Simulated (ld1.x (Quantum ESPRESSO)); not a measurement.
# chromium: TM pseudisation with PBE, fully relativistic reference atom.

Cr, norm-conserving Troullier–Martins (Kleinman–Bylander form), made with ld1.x (Quantum ESPRESSO) 7.5 (PBE, fully relativistic). Core [Ne], reference 3s2 3p6 3d5 4s0.5 4p0 (charge +0.5). Waves: 3p (bound): rc 1.35 bohr; 3d (bound): rc 2.00 bohr; 3s (bound): rc 1.10 bohr. Local part: the s channel. Core correction: a·sin(br)/r model core, default radius (core density twice the valence density).

Open shells are filled in proportion to 2j + 1 (rel_dist='average').

Occupied shells without a wave of their own: 4s. They enter only through the test configuration that unscreens the potential, and ld1.x also counts them in the model core charge.

All-electron outer shells of the reference configuration (PBE, scalar-relativistic, ld1.x):

| shell | level (eV) | outermost node (bohr) | outermost maximum (bohr) |
| --- | --- | --- | --- |
| 2p | -563.89 | – | 0.20 |
| 3s | -77.28 | 0.36 | 0.78 |
| 3p | -48.75 | 0.33 | 0.80 |
| 4s | -6.86 | 1.12 | 2.68 |
| 3d | -6.21 | – | 0.84 |
| 4p | -3.36 | 1.24 | 3.52 |

Results:

```
Largest excitation error : -205 meV (all-electron minus pseudo) for 3s2 3p6 3d4 4s0 4p0, out of 7 test configurations
```

A Bessel basis up to 400 Ry misses an occupied level by 0.03 Ry, so cutoffs and ghosts were not judged. ld1.x takes every shell without a wave as core, so the model core holds the 4s electrons as well and exchange and correlation see them twice. This cancels in the reference configuration, but the file is broken for other ones, and its errors say nothing about a proper core correction.

Generation and tests took about 1.5 s on one core of a shared server CPU.
